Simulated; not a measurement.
```yaml
crystal:
  periodic: [false, false, false]
  atoms:
    - {symbol: Ru, position_ang: [0.508029, 0.297765, -0.768815]}
    - {symbol: C, position_ang: [-0.681084, -0.412982, 1.112132]}
    - {symbol: C, position_ang: [-2.147044, -0.704831, 1.170006]}
    - {symbol: C, position_ang: [0.361155, -1.356430, 0.800711]}
    - {symbol: C, position_ang: [1.630293, -0.677266, 0.906841]}
    - {symbol: C, position_ang: [1.374253, 0.687210, 1.262187]}
    - {symbol: C, position_ang: [-0.056832, 0.849413, 1.384908]}
    - {symbol: H, position_ang: [-2.746420, 0.210279, 1.007297]}
    - {symbol: H, position_ang: [-2.407879, -1.116848, 2.167535]}
    - {symbol: H, position_ang: [-2.440933, -1.449185, 0.405332]}
    - {symbol: H, position_ang: [0.208854, -2.413174, 0.551328]}
    - {symbol: H, position_ang: [2.618276, -1.131104, 0.761650]}
    - {symbol: H, position_ang: [2.130120, 1.460504, 1.444493]}
    - {symbol: H, position_ang: [-0.582868, 1.773111, 1.654357]}
    - {symbol: C, position_ang: [1.399743, -0.520675, -2.173666]}
    - {symbol: O, position_ang: [1.974431, -1.059288, -3.031048]}
    - {symbol: C, position_ang: [0.758001, 1.975923, -1.522774]}
    - {symbol: O, position_ang: [0.917008, 3.043609, -1.958362]}
    - {symbol: S, position_ang: [-1.585593, 0.068192, -1.961305]}
    - {symbol: H, position_ang: [-1.231518, 0.475779, -3.212787]}
basis:
  gaussian: {orbitals: def2-SVPD}
hamiltonian: {xc: {name: SVWN5}}
```

```sh
$ dft run in.yaml --threads 2 --pin off --events-out ev --progress --plain --max-ram 32768MiB --backend cuda --devices 0, --max-vram 18GiB
```

Output, abridged:

```
Functional definition: SVWN5
2816 factors; their error is unknown
mean field evaluation 1: about -25765.9671 eV, gradient 8.6e1 eV
mean field evaluation 2: about -25713.6400 eV, gradient 1.8e2 eV
mean field evaluation 4: about -25778.3511 eV, gradient 5.3e1 eV
mean field evaluation 8: about -25783.7230 eV, gradient 5.5e-1 eV
mean field evaluation 16: about -25783.5863 eV, gradient 5.7e-3 eV
mean field -25783.58630863 eV, -947.5293200998 hartree, gradient 7.9e-5 eV, S^2 0.000000; 0 other end points of the search recorded, 0 dependent functions left out
reference -25783.58638172 eV, -947.5293227855 hartree; 52, 52 occupied and 279, 279 virtual orbitals, 2816 factors
Total energy: -25783.58638172 eV, -947.5293227855 hartree
```

Hardware: 2 threads of AMD EPYC 7R13 on a shared host and a share (18 GiB) of an NVIDIA H100 80GB HBM3. Wall time 4.6 s, peak host memory 0.9 GiB.

In the def2 sets Ru takes a core potential; there is no spin–orbit coupling.
